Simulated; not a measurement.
Reactions of CH$_{5}$ClO$_{2}$Si (`OC(O)[SiH2]Cl`).

Computed with an electronic-structure code on PBE0-D4/def2-TZVP structures; ΔE is electronic, products minus reactants. CCSD(T)/CBS is the MP2 limit (def2-TZVPP, def2-QZVPP) plus CCSD(T) − MP2 in def2-TZVPP, frozen cores. This one scheme is used for every species, atoms too. For atomizations the MP2-based limit and the directly extrapolated one differ by several kJ/mol either way, and by 10 to 25 for some Ge, Se and Sn compounds, so smaller differences from it don't rank the levels. DFT in def2-TZVPP. No spin–orbit coupling; open shells (•) take unrestricted orbitals. Spin–orbit coupling would lower the free atoms: a little for C, Cl, O, Si. Each species was taken in one conformer, which may not be the lowest.

```
                                                               reaction  CCSD(T)/CBS(def2) (kcal/mol)
                       `OC(O)[SiH2]Cl` + CH₃SH → `CSC(O)O` + `[SiH3]Cl`                           1.7
                     `OC(O)[SiH2]Cl` + SiH₄ → `OC(O)[SiH2][SiH3]` + HCl                          23.0
`OC(O)[SiH2]Cl` + `N[Si](Cl)(Cl)Cl` → `Cl[SiH2]N[Si](Cl)(Cl)Cl` + `OCO`                             ?
                        `OC(O)[SiH2]Cl` + `CCN` → `CCN[SiH2]Cl` + `OCO`                         -22.9
                           `OC(O)[SiH2]Cl` + NH₃ → `N[SiH2]C(O)O` + HCl                             ?
                              `OC(O)[SiH2]Cl` + H₂ → `OC[SiH2]Cl` + H₂O                             ?
                         `OC(O)[SiH2]Cl` → C• + Cl• + 5 H• + 2 O• + Si•                         842.1
                                 `OC(O)[SiH2]Cl` → `OC(O)Cl` + `[SiH2]`                          83.8
                             `OC(O)[SiH2]Cl` + H₂ → `OC(O)[SiH3]` + HCl                          18.7
                           `OC(O)[SiH2]Cl` + CH₄ → `C[SiH2]C(O)O` + HCl                          24.2
```

Task: Fill in the missing values. (Best estimate.)

Result: Computed: `OC(O)[SiH2]Cl` + `N[Si](Cl)(Cl)Cl` → `Cl[SiH2]N[Si](Cl)(Cl)Cl` + `OCO`: -22.6 kcal/mol; `OC(O)[SiH2]Cl` + NH₃ → `N[SiH2]C(O)O` + HCl: +9.8 kcal/mol; `OC(O)[SiH2]Cl` + H₂ → `OC[SiH2]Cl` + H₂O: -19.4 kcal/mol.

Largest T1 diagnostic: 0.014, for `[SiH2]`.

Wall-clock times of runs on species here (2 to 13 atoms): PBE0-D4/def2-TZVPP single point (22 runs), 0.05 to 5.5 s each on 2 to 4 threads, plus one NVIDIA H100 GPU for one of the runs; PBE0-D4/def2-TZVP relaxation (22 runs), 0.15 s to 2.3 min each on 2 to 4 threads, plus one NVIDIA H100 GPU for one of the runs; PBE0-D4/def2-TZVP vibrational analysis (17 runs), 0.15 s to 3 min each on 2 to 4 threads; MP2/def2-QZVPP single point (12 runs), 8.5 to 41 s each on 2 to 4 threads, plus one NVIDIA H100 GPU for one of the runs. They ran on various AMD EPYC, Arm Neoverse and Intel Xeon processors (where recorded). Some hosts and some GPUs were shared, so the times are rough. The program was a development build.
